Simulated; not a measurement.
Two structures of CH9ClF2OSi2, closed shell, reached by relaxing down either side of one saddle point (PBE0-D4/def2-TZVP). Energies are electronic, without zero-point energy. Program: an electronic-structure code. Basis: def2-TZVPP and def2-QZVPP. Cores are frozen in the correlated methods. Extrapolation: Hartree–Fock as exp(−7.88 √X), correlation as X^−2.97. First:

Si1  (-0.116, -1.215, -0.433)
Si2  (-1.141, -0.734, 1.630)
F3  (0.031, -2.802, -0.553)
F4  (1.416, -0.692, -0.378)
C5  (-0.888, -0.579, -1.979)
H6  (0.835, 2.300, 0.315)
Cl7  (-0.472, 2.506, 0.193)
H8  (2.783, 1.827, 1.305)
O9  (2.416, 1.816, 0.417)
H10  (-0.221, 0.056, 2.487)
H11  (-1.440, -2.024, 2.310)
H12  (-2.409, 0.006, 1.419)
H13  (-0.944, 0.511, -1.958)
H14  (-0.305, -0.890, -2.849)
H15  (-1.902, -0.974, -2.085)
H16  (2.356, 0.886, 0.158)
(Å)

Second:

```
atom    x (Å)    y (Å)    z (Å)
 Si1  -0.3738  -0.2499  -1.2618
 Si2  -0.5929  -0.2957   2.9509
  F3  -1.2539  -1.1373  -0.2923
  F4   1.1371  -0.5233  -0.8574
  C5  -0.6696  -0.6825  -3.0140
  H6   1.8632   2.1140   0.7961
 Cl7  -0.7697   1.6967  -0.8481
  H8   0.4578   0.2525   2.0557
  O9   2.7147   1.7131   0.6081
 H10  -0.2923   0.1024   4.3496
 H11  -0.6097  -1.7756   2.8469
 H12  -1.9138   0.2520   2.5540
 H13  -0.0392  -0.0765  -3.6674
 H14  -0.4394  -1.7367  -3.1843
 H15  -1.7139  -0.5058  -3.2780
 H16   2.4954   0.8524   0.2419
```

(1) Which bonds change from the first to the second?

(2) Give the saddle point's structure and its height above each. (An estimate is asked for; the value comes from the calculation.)

No T1 diagnostic of these runs exceeds 0.013.

Results:

(1) CH₆F₂Si₂ ([CH3][Si]([F])([F])[SiH3]) + HCl + H₂O → CH₃ClF₂Si ([CH3][Si]([F])([F])[Cl]) + SiH₄ + H₂O; bonds formed: Si1–Cl7, Si2–H8, H6–O9; bonds broken: Si1–Si2, H6–Cl7, H8–O9.

(2) The calculation gives: 42.20 kcal/mol above the first and 63.40 kcal/mol above the second (CCSD(T) at an estimated basis limit (MP2 extrapolated from triple and quadruple zeta, plus CCSD(T) − MP2 in triple zeta)).
| atom | x (Å) | y (Å) | z (Å) |
| --- | --- | --- | --- |
| Si1 | 0.1423 | -0.3823 | -0.6570 |
| Si2 | -0.6512 | -0.3347 | 1.7250 |
| F3 | 0.2780 | -1.9669 | -0.2554 |
| F4 | 1.6799 | -0.1690 | -1.1090 |
| C5 | -1.1028 | -0.5097 | -2.0219 |
| H6 | 1.4151 | 1.8429 | 0.6465 |
| Cl7 | -0.1582 | 1.9615 | -0.5957 |
| H8 | 0.9865 | 0.3597 | 1.1379 |
| O9 | 1.9055 | 1.1799 | 1.2219 |
| H10 | -0.8185 | 0.9007 | 2.5319 |
| H11 | -0.2536 | -1.4867 | 2.5684 |
| H12 | -1.9420 | -0.6320 | 1.0435 |
| H13 | -0.8465 | 0.1889 | -2.8194 |
| H14 | -1.1352 | -1.5300 | -2.4067 |
| H15 | -2.0939 | -0.2375 | -1.6542 |
| H16 | 2.5945 | 0.8149 | 0.6442 |

Labels in which every atom is bracketed show which atoms are joined, not bond orders.

For scale, one of the runs: CCSD(T)/def2-TZVPP, 376 basis functions, launched by `dft run in.yaml --threads 5 --pin off --events-out ev --progress --plain --max-ram 66560MiB --backend cuda --devices 0, --max-vram 37GiB`. Time: 25 s of wall clock on 5 CPU threads of an AMD EPYC 7R13 and a share of one NVIDIA H100; the host was shared. Peak host memory: 0.93 GiB.
